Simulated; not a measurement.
Q: All-electron atom: Cf in [Rn] 5f10 7s2. All-electron calculation, Dirac Kohn-Sham, PBE, spin-unpolarised, spherical densities, finite nucleus; open shells fill j = l - 1/2 first; Fermi nuclear charge, rms radius 5.84 fm (estimated from 0.836 A^(1/3) + 0.57 fm). Program: a radial shooting solver on a logarithmic mesh with Libxc functionals.

Spin-orbit splittings of the eigenvalues, e(l+1/2) - e(l-1/2), with zeta = 2 splitting/(2l+1) and mean radii in bohr:

shell  occ.  splitting (eV)  zeta (eV)  <r> j=l-1/2  <r> j=l+1/2
2p        6            5266       3511      0.04100      0.05208
3p        6               ?          ?       0.1250       0.1448
3d       10           240.6      96.25       0.1244       0.1301
4p        6           331.7      221.1       0.2858       0.3240
4d       10           59.54      23.81       0.3182       0.3293
4f       14           16.32      4.661       0.3132       0.3185
5p        6           84.20      56.13       0.6091       0.6897
5d       10           12.51      5.004       0.7583       0.7862
5f       10           1.603     0.4581        1.185        1.241
6p        6           12.85      8.566        1.462        1.745

Estimate the 3p splitting.

A: 1233 eV (zeta = 822.2 eV).

Run time: the calculation behind this took 0.19 s on one thread (processor not recorded).
